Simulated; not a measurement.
Reactions of C₂H₈Ge (`[CH3][GeH2][CH3]`).

Calculated with an electronic-structure code (gas phase, PBE0-D4/def2-TZVP geometries, no zero-point term in ΔE). CCSD(T)/CBS is the MP2 limit (def2-TZVPP, def2-QZVPP) plus CCSD(T) − MP2 in def2-TZVPP, frozen cores. This one scheme is used for every species, atoms too. DFT in def2-TZVPP. Open shells (•) are unrestricted, without spin–orbit coupling. Elements past krypton have def2 core potentials. Bonds to Ge, Se, Te are less sure, by a few kJ/mol each and by 10 to 20 or more in all where they break to atoms, as the def2 sets lack core-valence functions. Scalar relativity is left out up to krypton. Each species was taken in one conformer, which may not be the lowest.

| reaction | ωB97M-V (kJ/mol) | PBE0-D4 (kJ/mol) | CCSD(T)/CBS(def2) (kJ/mol) |
| --- | --- | --- | --- |
| `[CH3][GeH2][CH3]` + `C[SeH]` → `[CH3][GeH2][Se]C` + CH₄ | -79 | -83 | -80 |
| `[CH3][GeH2][CH3]` + CH₃OH → `C[O][GeH2][CH3]` + CH₄ | -50 | -45 | -49 |
| `[CH3][GeH2][CH3]` + `[CH3]`• → `[CH3][GeH][CH3]`• + CH₄ | -96 | -94 | -87 |
| `[CH3][GeH2][CH3]` + `CCl` → `[CH3][GeH2][CH2]Cl` + CH₄ | -2 | -1 | -3 |
| `[CH3][GeH2][CH3]` + H₂Te → `[CH3][GeH2][TeH]` + CH₄ | -86 | -92 | -90 |
| `[CH3][GeH2][CH3]` + `C#CO` → `C#C[O][GeH2][CH3]` + CH₄ | -71 | -67 | -70 |
| `[CH3][GeH2][CH3]` + `[SiH3]`• → `[CH2][GeH2][CH3]`• + SiH₄ | 53 | 61 | 55 |
| `[CH3][GeH2][CH3]` + H₂S → `[CH3][GeH2][SH]` + CH₄ | -67 | -71 | -66 |
| `[CH3][GeH2][CH3]` → `[CH3][GeH3]` + `[CH2]` (triplet) | 467 | 461 | 467 |
| `[CH3][GeH2][CH3]` + H• → `[CH3][GeH][CH3]`• + H₂ | -78 | -73 | -75 |

Largest T1 diagnostic: 0.015, for `[SiH3]`•.

Wall times of runs on species here (2 to 12 atoms): PBE0-D4/def2-TZVPP single point (22 runs), 0.05 to 8.5 s each; PBE0-D4/def2-TZVP vibrational analysis (20 runs), 0.15 s to 7.1 min each. They ran on 2 to 4 threads of various AMD EPYC, Arm Neoverse and Intel Xeon processors (where recorded). Some hosts were shared, so the times are rough. The program was a development build.
